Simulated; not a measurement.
The numbers below are computed, except where a source is named.
Ac, configuration [Rn] 7s2 7d1 (not the ground configuration). Level of theory: scalar-relativistic Kohn-Sham, BLYP, spin-polarised, spherical densities, point nucleus; open shells are filled with parallel spins first (spin-orbit coupling, left out, can overturn this in heavy ions) (a radial shooting solver on a logarithmic mesh with Libxc functionals).

Unscreened Slater integrals over Kohn-Sham orbitals (hartree). They are taken over the spin-up orbitals.

integral       value
F0(7d,7d)   0.078088
F2(7d,7d)   0.043086
F4(7d,7d)   0.029065
F0(7d,7s)   0.097960
G2(7d,7s)  0.0036430
F0(7d,6p)    0.10187
F2(7d,6p)   0.010255
G1(7d,6p)  0.0061917
G3(7d,6p)  0.0041044
F0(7d,6s)    0.10253
G2(7d,6s)  0.0034925
F0(7s,7s)    0.22670
F0(7s,6p)    0.27570
G1(7s,6p)   0.028846
F0(7s,6s)    0.28263
G0(7s,6s)   0.012448
F0(6p,6p)    0.45936
F2(6p,6p)    0.25110
F0(6p,6s)    0.50145
G1(6p,6s)    0.31349
F0(6s,6s)    0.56372

Derived for the open shells (J is the average intra-shell exchange parameter used in DFT+U). 7d: Racah B = F2/49 - 5 F4/441 = 0.0005498 hartree, C = 35 F4/441 = 0.002307 hartree, C/B = 4.20, F4/F2 = 0.675, J = (F2 + F4)/14 = 0.005154 hartree.

Timing: the calculation behind this took 0.54 s of wall time on one thread (processor not recorded).
